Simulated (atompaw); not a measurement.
## How hard is this radium (Ra) PAW (atompaw) potential?

radium, PAW, made with atompaw 4.2.0.5 (PBE, scalar-relativistic). Core [Xe] 4f14 5d10, reference 6s2 6p6 6d0 7s1.5 7p0 (charge +0.5). Waves: 6s (bound): rc 2.85 bohr; 7s (bound): rc 3.00 bohr; 6p (bound): rc 3.00 bohr; 7p (bound, empty): rc 3.00 bohr; 6d (bound, empty): rc 3.00 bohr; 6d channel at 0.7 Ry: rc 3.00 bohr. Local part: bessel scheme, radius 2.05 bohr. Core correction: smooth core density matched at 2.75 bohr. Augmentation charge: besselshape compensation charge, radius 2.60 bohr; PAW radius 3.00 bohr; waves and projectors: custom rrkj gramschmidtortho.

The pseudo-atom Hamiltonian at the reference potential is diagonalised in spherical Bessel functions j_l(qr) that vanish at 20 bohr, with q² up to the cutoff. All-electron valence levels (Ry): 6s -2.7691, 7s -0.3986, 6p -1.4160, 7p -0.2024, 6d -0.2651.

Problem. How do the lowest levels (Ry) of each channel move with the cutoff, and are there ghosts?

Solution.

```tsv
cutoff (Ry)	s #1	s #2	p #1	p #2	d #1	f #1	f #2	Σ f·Δε (mRy)
8	-2.7688	-0.3947	-1.4149	-0.1977	-0.2636	0.0007	0.0930	13.0
10	-2.7689	-0.3979	-1.4158	-0.2003	-0.2648	0.0006	0.0928	2.9
12	-2.7690	-0.3985	-1.4158	-0.2019	-0.2650	0.0006	0.0926	1.5
15	-2.7691	-0.3985	-1.4159	-0.2024	-0.2651	0.0006	0.0926	0.5
18	-2.7691	-0.3986	-1.4160	-0.2024	-0.2651	0.0006	0.0926	0.2
21	-2.7691	-0.3986	-1.4160	-0.2024	-0.2651	0.0006	0.0926	0.2
400	-2.7691	-0.3986	-1.4160	-0.2024	-0.2651	0.0006	0.0926	0.0
```

Result: no extra level below or beside the all-electron valence levels (s, p, d, f tested); 10 mRy is reached at 10 Ry and 1 mRy at 15 Ry.

Time and hardware: the atompaw run behind this took 46 s on one thread (processor not recorded).
